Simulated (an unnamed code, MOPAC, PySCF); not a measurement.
Molecule: CsCl (charge 0, singlet). SMILES: [Cl-].[Cs+]
Structure (B3LYP-D3(BJ)/def2-TZVP (unnamed code) minimum search):
```xyz
2

Cs     0.0000     0.0000    -0.6988
Cl     0.0000     0.0000     2.2608
```
Charge 0, spin multiplicity 1.

Property: vertical ionisation energy to the doublet, in eV. Terms: 6-31G* and kin with 6d, 5d where marked; LANL2DZ with its own core potentials from Na on; PM7 with its own dispersion and hydrogen-bond terms; no spin-orbit coupling; valence correlation only (noble-gas shells and the d and f shells of earlier blocks; the outer core of K, Ca and congeners matters and is frozen too); each state is the SCF solution reached for its charge and spin; def2 sets with scalar-relativistic core potentials past Kr; STO-3G and 3-21G all-electron and non-relativistic; open shells spin-unrestricted. First-principles rows: single points at B3LYP-D3(BJ) geometries (unnamed code). Semi-empirical rows: differences of heats of formation at the shared geometry for vertical values.

| level | program | vertical ionisation energy to the doublet (eV) |
|---|---|---|
| AM1 | MOPAC | 7.32 |
| PM6 | MOPAC | 8.55 |
| PM7 | MOPAC | 8.69 |
| MNDO | MOPAC | 8.33 |
| HF/6-31G* with LANL2DZ past Ar | unnamed code | 6.86 |
| PBE/6-31G* with LANL2DZ past Ar | unnamed code | 8.00 |
| B3LYP/3-21G | unnamed code | 7.88 |
| B3LYP/6-31G* with LANL2DZ past Ar | unnamed code | 8.00 |
| MP2/6-31G* with LANL2DZ past Ar | unnamed code | 7.48 |
| M06-2X/def2-TZVPD | PySCF | 8.57 |
| wB97X-V/def2-TZVPD | unnamed code | 8.50 |

No value to compare with is used here. The 9 habitual levels span 6.86 (HF/6-31G* with LANL2DZ past Ar) to 8.69 eV (PM7); wB97X-V/def2-TZVPD gives 8.50.

The levels are drawn from those run, B3LYP/6-31G* more often than the rest, none by its result; runs whose electronic state is in doubt are left out.
